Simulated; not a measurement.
Born–Oppenheimer molecular dynamics of BClH₅NOSi (10 atoms, charge 0, multiplicity 1). It starts at the highest image of a converged band. Of that band: Neighbouring images differ by up to 1.2 eV, so the band resolves the path poorly. A vibrational analysis at the climbing image gives one clearly imaginary mode, 1398i cm⁻¹: a first-order saddle point.

Method: RKS PBE/6-31G*.

```json
{
 "ensemble": "NVE (velocity Verlet)",
 "time step": "0.5 fs",
 "steps asked": "200",
 "starting velocities drawn for": "100 K",
 "seed": "4636"
}
```

Frames 2.5 fs apart, positions in Å.

Velocities at 35.0 fs (Å/ps):

```
N -11.57 -4.80 0.44
Si 4.16 -2.63 7.40
Cl 1.88 0.24 -1.27
B -1.60 3.70 -7.06
O 0.38 0.75 0.84
H 8.91 28.86 -11.07
H 25.62 8.13 -30.24
H -47.95 44.84 -68.25
H 3.51 -2.85 6.61
H -0.13 0.80 -2.35
```

```xyz
10
Properties=species:S:1:pos:R:3 time_fs=35.0 energy_less_start_eV=-0.784 T=859
N -1.548 -0.736 -0.769
Si -0.016 -0.701 0.590
Cl 1.661 -1.465 -0.553
B 0.555 1.238 0.817
O 1.876 1.540 0.609
H -1.419 -1.200 -1.697
H -2.043 0.165 -0.907
H -2.432 -1.434 -0.469
H -0.058 2.145 1.337
H 2.251 0.730 0.170
10
Properties=species:S:1:pos:R:3 time_fs=37.5 energy_less_start_eV=-1.042 T=1104
N -1.583 -0.752 -0.769
Si -0.006 -0.709 0.610
Cl 1.665 -1.464 -0.557
B 0.551 1.249 0.798
O 1.877 1.540 0.611
H -1.373 -1.110 -1.722
H -1.968 0.187 -0.986
H -2.478 -1.274 -0.631
H -0.056 2.135 1.355
H 2.260 0.744 0.165
10
Properties=species:S:1:pos:R:3 time_fs=40.0 energy_less_start_eV=-0.794 T=869
N -1.624 -0.766 -0.777
Si 0.003 -0.718 0.633
Cl 1.670 -1.464 -0.561
B 0.547 1.262 0.776
O 1.877 1.540 0.613
H -1.284 -1.013 -1.736
H -1.871 0.217 -1.050
H -2.504 -1.129 -0.734
H -0.069 2.122 1.372
H 2.287 0.771 0.156
10
Properties=species:S:1:pos:R:3 time_fs=42.5 energy_less_start_eV=-0.798 T=870
N -1.653 -0.766 -0.795
Si 0.010 -0.728 0.658
Cl 1.675 -1.462 -0.567
B 0.544 1.275 0.753
O 1.878 1.539 0.616
H -1.182 -0.957 -1.715
H -1.758 0.245 -1.065
H -2.670 -1.098 -0.777
H -0.090 2.106 1.381
H 2.329 0.799 0.141
10
Properties=species:S:1:pos:R:3 time_fs=45.0 energy_less_start_eV=-0.625 T=706
N -1.681 -0.757 -0.823
Si 0.015 -0.739 0.685
Cl 1.679 -1.461 -0.573
B 0.541 1.286 0.729
O 1.879 1.538 0.618
H -1.109 -0.977 -1.664
H -1.662 0.263 -1.018
H -2.759 -1.090 -0.809
H -0.111 2.090 1.376
H 2.368 0.830 0.125
10
Properties=species:S:1:pos:R:3 time_fs=47.5 energy_less_start_eV=-0.839 T=908
N -1.711 -0.743 -0.853
Si 0.020 -0.751 0.714
Cl 1.684 -1.460 -0.579
B 0.538 1.295 0.706
O 1.880 1.539 0.620
H -1.087 -1.070 -1.609
H -1.613 0.279 -0.930
H -2.675 -1.058 -0.852
H -0.126 2.080 1.354
H 2.390 0.864 0.116
10
Properties=species:S:1:pos:R:3 time_fs=50.0 energy_less_start_eV=-0.636 T=715
N -1.730 -0.723 -0.883
Si 0.024 -0.763 0.743
Cl 1.687 -1.458 -0.586
B 0.535 1.298 0.684
O 1.881 1.542 0.622
H -1.115 -1.194 -1.562
H -1.608 0.292 -0.842
H -2.616 -1.053 -0.896
H -0.135 2.083 1.318
H 2.396 0.886 0.109
10
Properties=species:S:1:pos:R:3 time_fs=52.5 energy_less_start_eV=-0.541 T=622
N -1.729 -0.698 -0.912
Si 0.027 -0.776 0.772
Cl 1.690 -1.456 -0.592
B 0.534 1.295 0.665
O 1.881 1.548 0.623
H -1.165 -1.292 -1.528
H -1.626 0.304 -0.793
H -2.727 -1.107 -0.924
H -0.141 2.104 1.268
H 2.392 0.885 0.099
10
Properties=species:S:1:pos:R:3 time_fs=55.0 energy_less_start_eV=-0.381 T=470
N -1.732 -0.682 -0.936
Si 0.030 -0.789 0.801
Cl 1.692 -1.454 -0.599
B 0.535 1.288 0.649
O 1.880 1.556 0.623
H -1.202 -1.327 -1.522
H -1.648 0.325 -0.806
H -2.758 -1.106 -0.921
H -0.144 2.139 1.204
H 2.374 0.872 0.100
10
Properties=species:S:1:pos:R:3 time_fs=57.5 energy_less_start_eV=-0.632 T=708
N -1.743 -0.675 -0.954
Si 0.033 -0.801 0.829
Cl 1.694 -1.452 -0.605
B 0.536 1.276 0.637
O 1.878 1.565 0.621
H -1.206 -1.296 -1.553
H -1.663 0.344 -0.888
H -2.660 -1.026 -0.888
H -0.143 2.177 1.121
H 2.346 0.855 0.119
10
Properties=species:S:1:pos:R:3 time_fs=60.0 energy_less_start_eV=-0.780 T=852
N -1.747 -0.668 -0.966
Si 0.035 -0.813 0.854
Cl 1.694 -1.449 -0.611
B 0.538 1.264 0.632
O 1.875 1.574 0.616
H -1.186 -1.214 -1.622
H -1.669 0.345 -1.030
H -2.654 -0.967 -0.820
H -0.142 2.207 1.021
H 2.326 0.828 0.154
10
Properties=species:S:1:pos:R:3 time_fs=62.5 energy_less_start_eV=-0.736 T=811
N -1.737 -0.658 -0.974
Si 0.038 -0.825 0.877
Cl 1.693 -1.446 -0.616
B 0.540 1.251 0.632
O 1.870 1.582 0.609
H -1.182 -1.117 -1.711
H -1.676 0.342 -1.202
H -2.767 -0.962 -0.738
H -0.147 2.223 0.908
H 2.323 0.793 0.204
```

Of the whole run (100 fs, mean temperature of the second half 674 K): The conserved energy stayed within 0.4 meV per atom of its start (net change -0.17 meV per atom), so the integration is sound. The system heated up, since it started high on the potential surface and ran downhill. A run of 0.1 ps of so small a system gives no equilibrium averages. The orbitals stay closed-shell, which can raise the energy where a bond breaks towards radicals; this wasn't checked here.

Time of the run: 5.8 min on 2 threads of Arm Neoverse V1, with other jobs on the host, peak memory 0.13 GiB.
